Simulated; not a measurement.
Species: Pb. Configuration: [Hg] 6p2.

All-electron calculation, Dirac Kohn-Sham, PBEsol, spin-unpolarised, spherical densities, point nucleus; open shells fill j = l - 1/2 first. Program: a radial shooting solver on a logarithmic mesh with Libxc functionals.

Energy parts (hartree):
part                       energy
total                 -20923.0138
kinetic                24362.5786
electron-nucleus      -52977.0164
Hartree                 8076.0239
exchange-correlation    -384.5998

Orbitals (lengths in bohr, moments of r in powers of bohr; r(90%) holds 90 % of the orbital's charge):
orbital  occ.  eigenvalue (hartree)  r(90%)  small-component weight
1s1/2       2             -3232.111  0.0294                9.79e-02
2s1/2       2             -577.5635   0.105                2.26e-02
2p1/2       2             -554.6227  0.0918                2.27e-02
2p3/2       4             -474.1869   0.104                1.99e-02
3s1/2       2             -138.5873   0.256                7.59e-03
3p1/2       2             -128.2449   0.248                7.54e-03
3p3/2       4             -110.2997   0.271                6.74e-03
3d3/2       4             -93.31447   0.244                6.63e-03
3d5/2       6             -89.49547   0.251                6.42e-03
4s1/2       2             -31.32884   0.551                2.62e-03
4p1/2       2             -26.85628   0.560                2.52e-03
4p3/2       4             -22.46000   0.609                2.21e-03
4d3/2       4             -15.17974   0.633                2.01e-03
4d5/2       6             -14.35941   0.649                1.93e-03
4f5/2       6              -4.93166   0.716                1.57e-03
4f7/2       8              -4.74674   0.726                1.54e-03
5s1/2       2              -5.24244    1.22                7.05e-04
5p1/2       2              -3.71537    1.32                6.17e-04
5p3/2       4              -2.89100    1.45                5.19e-04
5d3/2       4              -0.79413    1.95                3.25e-04
5d5/2       6              -0.69929    2.03                3.02e-04
6s1/2       2              -0.41472    3.44                9.76e-05
6p1/2       2              -0.14758    4.72                5.36e-05
6p3/2       0              -0.09616    5.61                3.75e-05

The highest occupied level is 6p1/2 at -4.016 eV. Summed over all electrons, <r^2> = 70.32 bohr^2, which gives a Langevin (diamagnetic) susceptibility term of -55.7 x 10^-6 cm^3/mol.

Time and hardware: the run behind this took 0.22 s of wall time on one thread (processor not recorded).
